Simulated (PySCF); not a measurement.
Cartesian coordinates (Å):
```xyz
6

N      0.6397    -0.2205     0.5274
Si    -0.5833     0.2009    -0.4809
H      1.4482     0.3648     0.7083
H     -1.6852    -0.7464    -0.6430
H      0.6723    -1.0954     1.0400
H     -0.4917     1.4968    -1.1519
```
Charge +1, spin multiplicity 1.

Estimate the total energy, LUMO and HOMO that B3LYP-D3(BJ)/def2-TZVP (PySCF 2.14.0) returns for this input.


The total energy is -346.4384 Ha, the LUMO comes out as -8.39 eV and the HOMO is -15.13 eV.
